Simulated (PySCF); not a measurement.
PySCF input file for 5-ethynylpyrimidine (C₆H₄N₂), SMILES C#Cc1cncnc1, PBE/def2-TZVP. Geometry: PBE0-D3(BJ)/def2-SVP.

```python
import numpy as np
from pyscf import gto, scf, dft, lo
from pyscf.data import radii

mol = gto.M(
    atom='''
    C     0.00000000    0.00000000    3.19718146
    C     0.00000000    0.00000000    1.98441603
    C     0.00000000    0.00000000    0.56068913
    C     0.00000000    1.18800315   -0.18941365
    N     0.00000000    1.18787288   -1.51445532
    C     0.00000000   -0.00000000   -2.11308878
    N     0.00000000   -1.18787288   -1.51445531
    C     0.00000000   -1.18800315   -0.18941365
    H     0.00000000    0.00000000    4.27189833
    H     0.00000000    2.15882020    0.31881556
    H     0.00000000   -0.00000000   -3.20937836
    H     0.00000000   -2.15882019    0.31881556
    ''',
    basis='def2-TZVP',
    charge=0,
    spin=0,
    symmetry=True,
    max_memory=1600,
    verbose=4,
)
mf = dft.RKS(mol, xc='pbe').density_fit(auxbasis='def2-universal-jkfit')
mf.grids.level = 3
mf.conv_tol = 1e-10
mf.max_cycle = 100
mf.kernel()
mf.analyze()

# [left out here: the lines that compute and print the populations, bond orders and multipoles]
```

Log of the run:

```
PySCF version 2.14.0

[INPUT] verbose = 4
[INPUT] num. atoms = 12
[INPUT] num. electrons = 54
[INPUT] charge = 0
[INPUT] spin (= nelec alpha-beta = 2S) = 0
[INPUT] symmetry True subgroup None
[INPUT] Mole.unit = angstrom
[INPUT] Symbol           X                Y                Z      unit          X                Y                Z       unit  Magmom
[INPUT]  1 C      0.000000000000   0.000000000000   3.197181460000 AA    0.000000000000   0.000000000000   6.041797329937 Bohr   0.0
[INPUT]  2 C      0.000000000000   0.000000000000   1.984416030000 AA    0.000000000000   0.000000000000   3.750002813897 Bohr   0.0
[INPUT]  3 C      0.000000000000   0.000000000000   0.560689130000 AA    0.000000000000   0.000000000000   1.059548896721 Bohr   0.0
[INPUT]  4 C      0.000000000000   1.188003150000  -0.189413650000 AA    0.000000000000   2.245000588621  -0.357939922754 Bohr   0.0
[INPUT]  5 N      0.000000000000   1.187872880000  -1.514455320000 AA    0.000000000000   2.244754413998  -2.861905782691 Bohr   0.0
[INPUT]  6 C      0.000000000000   0.000000000000  -2.113088780000 AA    0.000000000000   0.000000000000  -3.993159071091 Bohr   0.0
[INPUT]  7 N      0.000000000000  -1.187872880000  -1.514455310000 AA    0.000000000000  -2.244754413998  -2.861905763793 Bohr   0.0
[INPUT]  8 C      0.000000000000  -1.188003150000  -0.189413650000 AA    0.000000000000  -2.245000588621  -0.357939922754 Bohr   0.0
[INPUT]  9 H      0.000000000000   0.000000000000   4.271898330000 AA    0.000000000000   0.000000000000   8.072717875687 Bohr   0.0
[INPUT] 10 H      0.000000000000   2.158820200000   0.318815560000 AA    0.000000000000   4.079578930179   0.602474092650 Bohr   0.0
[INPUT] 11 H      0.000000000000   0.000000000000  -3.209378360000 AA    0.000000000000   0.000000000000  -6.064846130506 Bohr   0.0
[INPUT] 12 H      0.000000000000  -2.158820190000   0.318815560000 AA    0.000000000000  -4.079578911282   0.602474092650 Bohr   0.0

nuclear repulsion = 305.189902487345
[...]
pop of  0 C 4f+3          0.00000
pop of  1 C 1s            1.99984
pop of  1 C 2s            0.94187
pop of  1 C 3s            0.00616
pop of  1 C 4s            0.00072
pop of  1 C 5s            0.00019
pop of  1 C 2px           0.99906
pop of  1 C 2py           0.99615
pop of  1 C 2pz           1.07240
pop of  1 C 3px           0.00064
pop of  1 C 3py           0.00314
pop of  1 C 3pz           0.00513
pop of  1 C 4px           0.00011
pop of  1 C 4py           0.00054
pop of  1 C 4pz           0.00151
pop of  1 C 3dxy          0.00004
pop of  1 C 3dyz          0.00030
pop of  1 C 3dz^2         0.00286
pop of  1 C 3dxz          0.00055
pop of  1 C 3dx2-y2       0.00003
pop of  1 C 4dxy          0.00001
pop of  1 C 4dyz          0.00063
pop of  1 C 4dz^2         0.00005
pop of  1 C 4dxz          0.00025
pop of  1 C 4dx2-y2       0.00002
pop of  1 C 4f-3          0.00000
pop of  1 C 4f-2          0.00001
pop of  1 C 4f-1          0.00049
pop of  1 C 4f+0          0.00287
pop of  1 C 4f+1          0.00058
pop of  1 C 4f+2          0.00001
pop of  1 C 4f+3          0.00000
pop of  2 C 1s            1.99985
pop of  2 C 2s            0.93506
pop of  2 C 3s            0.00417
pop of  2 C 4s            0.00088
pop of  2 C 5s            0.00016
pop of  2 C 2px           1.01175
pop of  2 C 2py           1.05191
pop of  2 C 2pz           1.01189
pop of  2 C 3px           0.00105
pop of  2 C 3py           0.00476
pop of  2 C 3pz           0.00388
pop of  2 C 4px           0.00008
pop of  2 C 4py           0.00057
pop of  2 C 4pz           0.00235
pop of  2 C 3dxy          0.00018
pop of  2 C 3dyz          0.00105
pop of  2 C 3dz^2         0.00163
pop of  2 C 3dxz          0.00073
pop of  2 C 3dx2-y2       0.00155
pop of  2 C 4dxy          0.00010
pop of  2 C 4dyz          0.00044
pop of  2 C 4dz^2         0.00055
pop of  2 C 4dxz          0.00009
pop of  2 C 4dx2-y2       0.00033
pop of  2 C 4f-3          0.00048
pop of  2 C 4f-2          0.00000
pop of  2 C 4f-1          0.00018
pop of  2 C 4f+0          0.00084
pop of  2 C 4f+1          0.00026
pop of  2 C 4f+2          0.00079
pop of  2 C 4f+3          0.00030
pop of  3 C 1s            1.99985
pop of  3 C 2s            0.98306
pop of  3 C 3s            0.00518
pop of  3 C 4s            0.00093
pop of  3 C 5s            0.00014
pop of  3 C 2px           0.91379
pop of  3 C 2py           1.08223
pop of  3 C 2pz           0.95312
pop of  3 C 3px           0.00097
pop of  3 C 3py           0.00602
pop of  3 C 3pz           0.01014
pop of  3 C 4px           0.00005
pop of  3 C 4py           0.00080
pop of  3 C 4pz           0.00129
pop of  3 C 3dxy          0.00061
pop of  3 C 3dyz          0.00304
pop of  3 C 3dz^2         0.00167
pop of  3 C 3dxz          0.00138
pop of  3 C 3dx2-y2       0.00183
pop of  3 C 4dxy          0.00008
pop of  3 C 4dyz          0.00050
pop of  3 C 4dz^2         0.00052
pop of  3 C 4dxz          0.00004
pop of  3 C 4dx2-y2       0.00026
pop of  3 C 4f-3          0.00051
pop of  3 C 4f-2          0.00002
pop of  3 C 4f-1          0.00022
pop of  3 C 4f+0          0.00090
pop of  3 C 4f+1          0.00019
pop of  3 C 4f+2          0.00067
pop of  3 C 4f+3          0.00017
pop of  4 N 1s            1.99989
pop of  4 N 2s            1.38439
pop of  4 N 3s            0.00993
pop of  4 N 4s            0.00055
pop of  4 N 5s            0.00003
pop of  4 N 2px           1.11051
pop of  4 N 2py           1.46737
pop of  4 N 2pz           1.23533
pop of  4 N 3px           0.00090
pop of  4 N 3py           0.00835
pop of  4 N 3pz           0.00698
pop of  4 N 4px           0.00004
pop of  4 N 4py           0.00052
pop of  4 N 4pz           0.00042
pop of  4 N 3dxy          0.00187
pop of  4 N 3dyz          0.00193
pop of  4 N 3dz^2         0.00332
pop of  4 N 3dxz          0.00094
pop of  4 N 3dx2-y2       0.00393
pop of  4 N 4dxy          0.00007
pop of  4 N 4dyz          0.00015
pop of  4 N 4dz^2         0.00024
pop of  4 N 4dxz          0.00007
pop of  4 N 4dx2-y2       0.00031
pop of  4 N 4f-3          0.00018
pop of  4 N 4f-2          0.00005
pop of  4 N 4f-1          0.00019
pop of  4 N 4f+0          0.00085
pop of  4 N 4f+1          0.00009
pop of  4 N 4f+2          0.00030
pop of  4 N 4f+3          0.00006
pop of  5 C 1s            1.99985
pop of  5 C 2s            0.96656
pop of  5 C 3s            0.00615
pop of  5 C 4s            0.00136
pop of  5 C 5s            0.00020
pop of  5 C 2px           0.91660
pop of  5 C 2py           0.88857
pop of  5 C 2pz           1.07803
pop of  5 C 3px           0.00115
pop of  5 C 3py           0.01987
pop of  5 C 3pz           0.00491
pop of  5 C 4px           0.00008
pop of  5 C 4py           0.00149
pop of  5 C 4pz           0.00090
pop of  5 C 3dxy          0.00172
pop of  5 C 3dyz          0.00403
pop of  5 C 3dz^2         0.00302
pop of  5 C 3dxz          0.00134
pop of  5 C 3dx2-y2       0.00169
pop of  5 C 4dxy          0.00003
pop of  5 C 4dyz          0.00011
pop of  5 C 4dz^2         0.00054
pop of  5 C 4dxz          0.00007
pop of  5 C 4dx2-y2       0.00054
pop of  5 C 4f-3          0.00065
pop of  5 C 4f-2          0.00002
pop of  5 C 4f-1          0.00010
pop of  5 C 4f+0          0.00091
pop of  5 C 4f+1          0.00013
pop of  5 C 4f+2          0.00086
pop of  5 C 4f+3          0.00032
pop of  6 N 1s            1.99989
pop of  6 N 2s            1.38439
pop of  6 N 3s            0.00993
pop of  6 N 4s            0.00055
pop of  6 N 5s            0.00003
pop of  6 N 2px           1.11051
pop of  6 N 2py           1.46737
pop of  6 N 2pz           1.23533
pop of  6 N 3px           0.00090
pop of  6 N 3py           0.00835
pop of  6 N 3pz           0.00698
pop of  6 N 4px           0.00004
pop of  6 N 4py           0.00052
pop of  6 N 4pz           0.00042
pop of  6 N 3dxy          0.00187
pop of  6 N 3dyz          0.00193
pop of  6 N 3dz^2         0.00332
pop of  6 N 3dxz          0.00094
pop of  6 N 3dx2-y2       0.00393
pop of  6 N 4dxy          0.00007
pop of  6 N 4dyz          0.00015
pop of  6 N 4dz^2         0.00024
pop of  6 N 4dxz          0.00007
pop of  6 N 4dx2-y2       0.00031
pop of  6 N 4f-3          0.00018
pop of  6 N 4f-2          0.00005
pop of  6 N 4f-1          0.00019
pop of  6 N 4f+0          0.00085
pop of  6 N 4f+1          0.00009
pop of  6 N 4f+2          0.00030
pop of  6 N 4f+3          0.00006
pop of  7 C 1s            1.99985
pop of  7 C 2s            0.98306
pop of  7 C 3s            0.00518
pop of  7 C 4s            0.00093
pop of  7 C 5s            0.00014
pop of  7 C 2px           0.91379
pop of  7 C 2py           1.08223
pop of  7 C 2pz           0.95312
pop of  7 C 3px           0.00097
pop of  7 C 3py           0.00602
pop of  7 C 3pz           0.01014
pop of  7 C 4px           0.00005
pop of  7 C 4py           0.00080
pop of  7 C 4pz           0.00129
pop of  7 C 3dxy          0.00061
pop of  7 C 3dyz          0.00304
pop of  7 C 3dz^2         0.00167
pop of  7 C 3dxz          0.00138
pop of  7 C 3dx2-y2       0.00183
pop of  7 C 4dxy          0.00008
pop of  7 C 4dyz          0.00050
pop of  7 C 4dz^2         0.00052
pop of  7 C 4dxz          0.00004
pop of  7 C 4dx2-y2       0.00026
pop of  7 C 4f-3          0.00051
pop of  7 C 4f-2          0.00002
pop of  7 C 4f-1          0.00022
pop of  7 C 4f+0          0.00090
pop of  7 C 4f+1          0.00019
pop of  7 C 4f+2          0.00067
pop of  7 C 4f+3          0.00017
pop of  8 H 1s            0.80780
pop of  8 H 2s            0.00687
pop of  8 H 3s            0.00412
pop of  8 H 2px           0.00019
pop of  8 H 2py           0.00017
pop of  8 H 2pz           0.00106
pop of  9 H 1s            0.85437
pop of  9 H 2s            0.00582
pop of  9 H 3s            0.00330
pop of  9 H 2px           0.00011
pop of  9 H 2py           0.00078
pop of  9 H 2pz           0.00024
pop of  10 H 1s           0.85615
pop of  10 H 2s           0.00649
pop of  10 H 3s           0.00332
pop of  10 H 2px          0.00011
pop of  10 H 2py          0.00034
pop of  10 H 2pz          0.00091
pop of  11 H 1s           0.85437
pop of  11 H 2s           0.00582
pop of  11 H 3s           0.00330
pop of  11 H 2px          0.00011
pop of  11 H 2py          0.00078
pop of  11 H 2pz          0.00024
 [note: PySCF takes these on meta-Lowdin orbitals]
 ** Mulliken atomic charges  **
charge of    0C =     -0.18755
charge of    1C =     -0.03616
charge of    2C =     -0.03786
charge of    3C =      0.02983
charge of    4N =     -0.23976
charge of    5C =      0.09819
charge of    6N =     -0.23976
charge of    7C =      0.02983
charge of    8H =      0.17980
charge of    9H =      0.13539
charge of   10H =      0.13268
charge of   11H =      0.13539
Dipole moment(X, Y, Z, Debye):  0.00000,  0.00000,  1.93443
Mulliken charges [-0.1089  0.0181 -0.011  -0.0933 -0.1526  0.0315 -0.1526 -0.0933  0.1712
  0.1317  0.1274  0.1317] spin [0. 0. 0. 0. 0. 0. 0. 0. 0. 0. 0. 0.]
lowdin charges [-0.0622 -0.0675 -0.1577 -0.143   0.143  -0.2831  0.143  -0.143   0.133
  0.15    0.1375  0.15  ] spin [0. 0. 0. 0. 0. 0. 0. 0. 0. 0. 0. 0.]
meta_lowdin charges [-0.1876 -0.0362 -0.0379  0.0298 -0.2398  0.0982 -0.2398  0.0298  0.1798
  0.1354  0.1327  0.1354] spin [0. 0. 0. 0. 0. 0. 0. 0. 0. 0. 0. 0.]
IAO charges [-0.2143 -0.0285 -0.0605  0.0209 -0.2756  0.1075 -0.2756  0.0209  0.2087
  0.166   0.1644  0.166 ] spin [0. 0. 0. 0. 0. 0. 0. 0. 0. 0. 0. 0.]
bond order C1-C2: Mayer 2.641, Wiberg (Lowdin) 2.866
bond order C1-C3: Mayer -0.115, Wiberg (Lowdin) 0.284
bond order C2-C3: Mayer 1.232, Wiberg (Lowdin) 1.281
bond order C2-C4: Mayer -0.009, Wiberg (Lowdin) 0.205
bond order C3-C4: Mayer 1.326, Wiberg (Lowdin) 1.434
bond order C3-N5: Mayer 0.017, Wiberg (Lowdin) 0.197
bond order C4-N5: Mayer 1.545, Wiberg (Lowdin) 1.810
bond order C3-C6: Mayer 0.072, Wiberg (Lowdin) 0.122
bond order C4-C6: Mayer 0.037, Wiberg (Lowdin) 0.320
bond order N5-C6: Mayer 1.473, Wiberg (Lowdin) 1.801
bond order C3-N7: Mayer 0.017, Wiberg (Lowdin) 0.197
bond order C4-N7: Mayer 0.078, Wiberg (Lowdin) 0.102
bond order N5-N7: Mayer -0.015, Wiberg (Lowdin) 0.157
bond order C6-N7: Mayer 1.473, Wiberg (Lowdin) 1.801
bond order C2-C8: Mayer -0.009, Wiberg (Lowdin) 0.205
bond order C3-C8: Mayer 1.326, Wiberg (Lowdin) 1.434
bond order C4-C8: Mayer 0.042, Wiberg (Lowdin) 0.245
bond order N5-C8: Mayer 0.078, Wiberg (Lowdin) 0.102
bond order C6-C8: Mayer 0.037, Wiberg (Lowdin) 0.320
bond order N7-C8: Mayer 1.545, Wiberg (Lowdin) 1.810
bond order C1-H9: Mayer 0.979, Wiberg (Lowdin) 0.915
bond order C2-H9: Mayer -0.007, Wiberg (Lowdin) 0.124
bond order C4-H10: Mayer 0.975, Wiberg (Lowdin) 0.836
bond order C6-H11: Mayer 0.957, Wiberg (Lowdin) 0.860
bond order C8-H12: Mayer 0.975, Wiberg (Lowdin) 0.836
dipole / D [0.     0.     1.9344] traceless quadrupole (Buckingham) / D A [[-3.11    0.      0.    ]
 [ 0.     -4.4858  0.    ]
 [ 0.      0.      7.5958]]
ESP charges [-0.3135 -0.1037 -0.2922  0.5569 -0.7847  0.7845 -0.7847  0.5569  0.2846
  0.0488 -0.0017  0.0488]
```

Self-consistency was reached.
